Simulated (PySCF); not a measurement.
**From PBE0/def2-TZVP to PBE0/def2-SVP: the HOMO energy of 9 molecules**

All runs: PySCF with density fitting, gas phase, non-relativistic, closed shells, each molecule at its own PBE0-D3(BJ)/def2-SVP geometry. Shieldings use GIAOs. Basis functions per molecule: 191–253 in def2-TZVP, 99–127 in def2-SVP.

HOMO energy (eV):

```
         molecule  PBE0/def2-TZVP  PBE0/def2-SVP
B[C@H]1CO[SiH2]O1           -8.03          -7.94
    OB1COC[SiH2]1           -6.61          -6.50
        ClB1SCCS1           -7.13          -7.05
  C#CB(F)B[SiH2]F           -8.08          -8.03
 F/C=C1\CC[SiH2]1           -7.20          -7.13
    C#CC#CB(Cl)Cl           -7.89          -7.83
      C=NN[SiH2]F           -6.99              ?
     C#CCC[SiH2]F           -7.80          -7.73
 CO[SiH2]C(F)(F)F           -8.65          -8.53
```

Task: Predict the missing value of `C=NN[SiH2]F` from the other molecules.

Result: The basis change moves the other 8 molecules by +0.08 eV on average (standard deviation 0.02), which puts `C=NN[SiH2]F` at -6.99 + 0.08 = -6.91 eV. A straight line through the pairs, y = 1.001x + 0.09, gives -6.91 eV. The run gave -6.91 eV: the mean change misses by 0.00, the line by 0.00 eV.

Task: Which of the two rules would one have trusted beforehand?

Result: Leaving out each listed molecule in turn and predicting it from the rest, the mean change misses by 0.022 eV on average and the line by 0.029; so the mean change, and for `C=NN[SiH2]F` it wasn't the closer one.

Task: How even is the effect, and which conclusions about the order would change?

Result: Among the 8 molecules with both values given it runs from +0.05 eV for `C#CB(F)B[SiH2]F` to +0.12 eV for `CO[SiH2]C(F)(F)F`; `C=NN[SiH2]F` moves by +0.08 eV, inside this range. The change is of one sign for all of them. No pair among the 8 changes order.

The figures describe these molecules alone; neither level is taken as the truth.

Wall-clock times with 8 to 13 atoms in the input: PBE0/def2-SVP NMR shielding (9 runs), 6.9 to 17 s each; PBE0/def2-TZVP NMR shielding (9 runs), 17 to 54 s each. They ran on one thread of various Arm Neoverse and Intel Xeon processors. This isn't a like-for-like benchmark. The hosts were shared with other jobs, which can slow a run.
